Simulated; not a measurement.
All-electron atom: Cn in [Rn] 5f14 6d9 7s2 7d1 (a chosen configuration; the ground configuration is not known). Calculated with a radial shooting solver on a logarithmic mesh with Libxc functionals: Dirac Kohn-Sham, PBE, spin-unpolarised, spherical densities, point nucleus; open shells fill j = l - 1/2 first.

X-ray form factor f0, the Fourier transform of the density (f0(0) = 112):

sin(theta)/lambda (1/angstrom)  f0 (electrons)
0.05                                   109.824
0.1                                    106.304
0.15                                   101.513
0.2                                     96.141
0.25                                    90.768
0.3                                     85.683
0.4                                     76.667
0.5                                     69.052
0.6                                     62.566
0.8                                     52.265
1                                       44.707
1.25                                    37.894
1.5                                     32.820
2                                       25.029

The calculation behind this took 0.37 s (wall time) on one thread (processor not recorded).
